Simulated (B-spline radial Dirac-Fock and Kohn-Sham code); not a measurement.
# X-ray scattering factor of At¹⁸⁺

System: At¹⁸⁺ in the configuration [Kr] 4d10 4f14 5s2 5p5.

The run's input, task.json:

```json
{"items": [{
  "Z": 85,
  "q": 18,
  "cfg": [[1, 0, 2], [2, 0, 2], [2, 1, 6], [3, 0, 2], [3, 1, 6], [3, 2, 10], [4, 0, 2], [4, 1, 6], [4, 2, 10], [4, 3, 14], [5, 0, 2], [5, 1, 5]],
  "A": 210,
  "rrms": 5.5391,
  "do": ["scatter"],
  "s": [0.0, 0.06, 0.07, 0.09, 0.11, 0.14, 0.18, 0.22, 0.28, 0.35, 0.45, 0.56, 0.7, 0.88, 1.11, 1.39, 1.75, 2.19, 2.75, 3.46, 4.34, 5.45, 6.84],
  "pz": [0, 0.1, 0.14, 0.21, 0.29, 0.42, 0.6, 0.86, 1.2, 1.8, 2.5, 3.6, 5.2, 7.5, 11.0, 15.0, 22.0, 32.0, 45.0, 65.0, 93.0],
  "hv_scatter": [1000, 8047.8, 10000, 20000, 30000, 100000, 200000, 500000]
}]}
```

Launch: `python xray_run.py task.json out`

Model: configuration-average Dirac-Fock orbitals. Program: a B-spline atomic structure program. f₀ is the Fourier transform of the spherical electron density, S the Waller-Hartree incoherent function, and s = sin θ/λ. The electron scattering factor follows from the Mott-Bethe formula f_e = 0.023934 Å⁻¹·(Z − f₀)/s².

```
s (Å⁻¹)      f₀       S  f_e (Å)
      0  67.000   0.000        –
   0.06  66.699   0.269  121.673
   0.07  66.591   0.365   89.920
   0.09  66.326   0.599   55.178
   0.11  65.999   0.885   37.585
   0.14  65.393   1.404   23.942
   0.18  64.387   2.245   15.227
   0.22  63.173   3.222   10.793
   0.28  61.024   4.866    7.319
   0.35  58.137   6.931    5.249
   0.45  53.601   9.943    3.711
   0.56  48.488  13.169    2.787
    0.7  42.360  17.013    2.083
   0.88  35.607  21.394    1.527
   1.11  28.852  26.115    1.091
   1.39  22.905  31.022    0.769
   1.75  18.037  36.506    0.523
   2.19  14.755  42.187    0.351
   2.75  12.101  47.587    0.231
   3.46   9.214  52.058    0.152
   4.34   6.634  55.688    0.100
   5.45   5.065  58.769    0.064
   6.84   4.121  61.266    0.041
```

f₀ starts at the number of electrons, 67, and has fallen to half at s ≈ 0.95 Å⁻¹. The sum of ⟨r²⟩ over the electrons is 11.41 bohr². For an ion f_e diverges as s goes to zero, because of the net charge.

Values without a named source are computed, but for edge energies of neutral atoms, which are taken from tables.
